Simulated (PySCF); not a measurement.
Molecules (atom-mapped SMILES):
1. `[CH3:1][S:2][C:3]#[N:4]`
2. `[CH3:1][N:2]=[C:3]=[S:4]`
3. `[CH3:1][P-:2][CH2:3][CH:4]([CH3:5])[CH3:6]`
4. `[Cl:1][CH:2]([Cl:3])[C@H:4]1[CH:5]=[CH:6][CH2:7][O:8]1`
5. `[CH3:1][O:2][C@@H:3]1[O:4][C:5]1([F:6])[F:7]`
6. `[CH3:1][CH2:2][C:3](=[O:4])[C:5]([F:6])([F:7])[F:8]`
7. `[CH3:1][Si@H:2]([PH2:3])[CH2:4][S:5][SiH3:6]`
8. `[CH3:1][S:2][Si@:3]([CH3:4])([SiH3:5])[PH2:6]`

Couplings at B3LYP/pcJ-1, PySCF, geometries GFN2-xTB, gas phase, one conformer each, non-relativistic. The small spin–dipole term is missing from some H,H and C,H values.

**Question.** Order these C–H bonds by $^{1}J$(C,H), smallest first (hydrogens on one carbon that are equivalent are averaged).
A. molecule 6, H on C1
B. molecule 3, H on C5
C. molecule 4, H on C6
D. molecule 5, H on C3
E. molecule 4, H on C5
F. molecule 1, H on C1
G. molecule 2, H on C1

**Answer.** B (129 Hz, methyl carbon), A (135 Hz, methyl carbon), G (146 Hz, methyl carbon bonded to N), F (153 Hz, methyl carbon bonded to S), C (177 Hz, alkene CH), E (182 Hz, alkene CH), D (215 Hz, epoxide ring carbon).

One-bond C–H couplings grow with the s character of the carbon hybrid and with electronegative substituents on the carbon.

Timing: 8 timed runs behind this (B3LYP/pcJ-1 indirect spin-spin coupling; inputs of 7 to 18 atoms) needed 10 s to 4.1 min of wall time each (median 50 s), on one thread of various Arm Neoverse and Intel Xeon processors (where recorded). Some hosts were shared, so the times are rough.
